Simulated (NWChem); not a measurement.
|  | SMILES | formula | geometry optimised at |
|---|---|---|---|
| A | [CH3][Be][OH] | CH4BeO | PBE0/def2-SVP |
| B | C[Te]O | CH4OTe | PBE0/def2-SVP |
| C | [CH3][Zn][OH] | CH4OZn | PBE0/def2-SVP |
| D | [CH3][Cd][OH] | CH4CdO | PBE0/def2-SVP |

**Question.** Rank by static isotropic polarisability, lowest first, as NWChem gives it at B3LYP/def2-SVPD; def2 core potentials past Kr. Flexible species stand in one conformer each, which need not be the lowest.

**Answer.** A (33.2 bohr³), C (42.4 bohr³), D (50.2 bohr³), B (60.7 bohr³)
